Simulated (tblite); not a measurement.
C6H5F2O2 (doublet state).
Z-matrix (Å and degrees, GFN2-xTB geometry), rows numbered from 1:
```
C 
C   1  1.3602
C   2  1.4119  1  131.59
C   3  1.3972  2  107.23  1   179.76
C   4  1.3720  3  105.84  2    -0.01
O   5  1.3592  4  127.88  3  -179.85
C   6  1.3611  5  117.10  4  -179.85
F   7  1.3369  6  107.65  5  -160.74
F   7  1.3516  6  111.10  5    83.13
O   5  1.3442  4  112.28  3    -0.01
H   1  1.0723  2  120.99  3   179.55
H   1  1.0714  2  119.95  3     0.08
H   3  1.0695  2  125.37  1    -0.51
H   4  1.0694  3  128.38  2   179.97
H   7  1.1043  6  114.43  5   -39.16
```

Method: GFN2-xTB as coded in tblite; computed harmonic values from a numerical Hessian at the method's own geometry, unscaled. Errors from tens to a few hundred cm⁻¹ against measured bands are possible. One conformer, not necessarily the lowest. Open shells enter through the occupations alone, without spin polarisation, and single modes of such species can be off by tens of per cent.

Harmonic wavenumbers (cm⁻¹): 35.1, 47.2, 122.0, 186.5, 284.1, 309.3, 354.7, 411.8, 512.5, 534.6, 568.9, 587.8, 624.0, 663.1, 725.6, 742.4, 750.7, 822.1, 915.7, 947.4, 982.5, 1002.6, 1034.1, 1088.0, 1108.5, 1155.0, 1263.2, 1278.2, 1284.6, 1298.5, 1373.9, 1382.9, 1530.2, 1547.5, 2886.6, 3150.0, 3193.6, 3196.2, 3204.1.

A = 3215, B = 783.2, C = 676.9 MHz; mass 147.026 u (most abundant isotopes); point group C1, symmetry number 1; spin multiplicity 2.

Problem. What is the zero-point energy?

Solution. ½Σν̃ = 21553 cm⁻¹ = 257.83 kJ/mol.

Problem. Give the ideal-gas entropy at 298.15 K and 1 bar in the rigid-rotor, harmonic-oscillator model (classical rotation).

Solution. Translation 171.10, rotation 123.95, vibration 106.77, spin (R ln 2) 5.76: S = 407.6 J/(mol K).

Problem. And Cp and H(298.15 K) − H(0)?

Solution. Cp = 147.29 J/(mol K), of which vibrations give 114.04 (their classical limit is 39 R = 324.3); H(298.15 K) − H(0) = 26.28 kJ/mol without the zero-point energy, 16.37 from vibrations.

Problem. What must be added to the electronic energy to get the Gibbs energy at 298.15 K and 1 bar?

Solution. ZPE + [H(298.15 K) − H(0)] − T·S = 257.83 + 26.28 − 121.52 = 162.59 kJ/mol.

Problem. How do the functions run with temperature in this model?

Solution. 
```json
{"T (K)": "150", "S (J/(mol K))": "329.9", "Cp (J/(mol K))": "86.2", "H − H(0) (kJ/mol)": "9.01", "G − H(0) (kJ/mol)": "-40.47", "ln q(vib)": "3.02"}
{"T (K)": "250", "S (J/(mol K))": "383.4", "Cp (J/(mol K))": "127.4", "H − H(0) (kJ/mol)": "19.67", "G − H(0) (kJ/mol)": "-76.19", "ln q(vib)": "5.18"}
{"T (K)": "400", "S (J/(mol K))": "456.3", "Cp (J/(mol K))": "184.9", "H − H(0) (kJ/mol)": "43.26", "G − H(0) (kJ/mol)": "-139.25", "ln q(vib)": "8.52"}
{"T (K)": "600", "S (J/(mol K))": "542.0", "Cp (J/(mol K))": "237.1", "H − H(0) (kJ/mol)": "85.91", "G − H(0) (kJ/mol)": "-239.31", "ln q(vib)": "13.00"}
{"T (K)": "900", "S (J/(mol K))": "647.3", "Cp (J/(mol K))": "280.4", "H − H(0) (kJ/mol)": "164.24", "G − H(0) (kJ/mol)": "-418.34", "ln q(vib)": "19.31"}
```

q(vib) and H(0) count from the zero-point level.

Problem. Blend soft modes into free rotors: weight 1/[1 + (100 cm⁻¹/ν̃)⁴] for the oscillator and the rest for a rotor with moment μB/(μ + B), μ = h/(8π²ν), B = 10⁻⁴⁴ kg m². What vibrational entropy results?

Solution. 94.30 J/(mol K) in place of 106.77, which changes −T·S at 298.15 K by +3.72 kJ/mol.

Problem. Which modes carry the vibrational entropy at 298.15 K?

Solution. 35.1 cm⁻¹: 23.09; 47.2 cm⁻¹: 20.63; 122.0 cm⁻¹: 12.84; 186.5 cm⁻¹: 9.47; 284.1 cm⁻¹: 6.31; 309.3 cm⁻¹: 5.72 J/(mol K); the other 33 give 28.72 together.

Hindered rotation and anharmonicity are outside this model. Other conformers, if any are populated, would add a mixing term that is left out. The structure is chiral; the term R ln 2 for an equal mix with its mirror image is left out.

On one thread, Arm Neoverse V1 (aarch64), no GPU (shared host), this took 0.51 s of wall time. This covers the Hessian and the dipole derivatives.
